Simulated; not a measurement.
`FCO[SiH2][SeH]` + `[Cl][GeH3]` → `[Cl][GeH2][SeH]` + `FCO[SiH3]`  (formal exchange of groups at the Se–Si bond)

Calculated with an electronic-structure code (gas phase, PBE0-D4/def2-TZVP geometries, no zero-point term in ΔE). CCSD(T)/CBS adds triple-zeta CCSD(T) − MP2 to the extrapolated MP2 energy (def2 sets, frozen cores). DFT in def2-TZVPP. For Ge, Se outer-core shells are correlated without core-valence functions, which leaves a few kJ/mol of doubt a bond. Scalar relativity is left out up to krypton. One conformer a species, not always the lowest.

`FCO[SiH2][SeH]`:

Cartesian coordinates in Å:
```
F -1.162 1.900 -0.350
C -0.927 1.051 0.707
O -0.906 -0.254 0.277
Si 0.163 -0.891 -0.811
Se 2.321 -0.363 -0.328
H -1.750 1.166 1.416
H 0.032 1.345 1.147
H -0.068 -2.347 -0.730
H -0.052 -0.360 -2.176
H 2.350 -1.246 0.847
```

`[Cl][GeH3]`:

```xyz
5

Cl    0.835    1.633   -0.784
Ge   -0.067   -0.131    0.063
H    -0.907   -0.782   -1.040
H    -0.934    0.326    1.240
H     1.074   -1.046    0.521
```

`[Cl][GeH2][SeH]`:

Z-matrix (Å, degrees):
```
Ge
Se 1 2.348
Cl 1 2.148 2 104.6
H 1 1.534 2 112.1 3 -116.2
H 1 1.534 2 112.2 3 116.2
H 2 1.471 1 91.7 3 179.5
```

`FCO[SiH3]`:

Cartesian coordinates in Å:
```
F 0.815 -1.645 0.730
C -0.219 -1.333 -0.127
O 0.034 -0.155 -0.777
Si 0.176 1.313 -0.015
H -0.288 -2.133 -0.867
H -1.127 -1.275 0.487
H -0.853 1.405 1.057
H -0.062 2.331 -1.063
H 1.523 1.493 0.576
```

| level | ΔE (kJ/mol) | difference from CCSD(T)/CBS |
| --- | --- | --- |
| r2SCAN-D4 | 19.0 | 0.5 |
| PBE0-D4 | 18.6 | 0.1 |
| ωB97X-V | 17.3 | -1.2 |
| ωB97M-V | 18.0 | -0.5 |
| PBE | 17.5 | -1.0 |
| PBE0 | 17.4 | -1.1 |
| SCS-MP2/def2-TZVPP | 13.2 | -5.3 |
| CCSD/def2-TZVPP | 14.9 | -3.6 |
| CCSD(T)/def2-TZVPP | 15.7 | -2.8 |
| MP2/def2-QZVPP | 17.4 | -1.1 |
| CCSD(T)/CBS | 18.5 | 0 |

Largest T1 diagnostic among the species: 0.012.

In def2-TZVPP, CCSD(T) changes the Hartree–Fock value by +6.4 kJ/mol (the triples alone add +0.8 kJ/mol) and MP2 changes it by +6.3 kJ/mol.

CCSD(T)/CBS has its own doubt, a few kJ/mol and more with outer-core shells, so smaller differences from it don't rank the levels.

Wall times of runs on species here (5 to 10 atoms): PBE0-D4/def2-TZVPP single point (4 runs), 1.1 to 3.6 s each on 2 to 4 threads; wB97X-V/def2-TZVPP single point (4 runs), 2.8 to 9 s each on 2 to 4 threads; wB97M-V/def2-TZVPP single point (4 runs), 3.7 to 14 s each on 2 to 4 threads; MP2/def2-QZVPP single point (3 runs), 6 to 22 s each on 2 to 4 threads; CCSD(T)/def2-QZVPP single point, 32 s on one NVIDIA H100 GPU, with 2 threads; PBE0-D4/def2-TZVP vibrational analysis (3 runs), 14 s to 2.8 min each on 2 threads. They ran on Arm Neoverse V1 or Intel Xeon at 2.6 GHz (where recorded). Some hosts and some GPUs were shared, and the program was a development build.
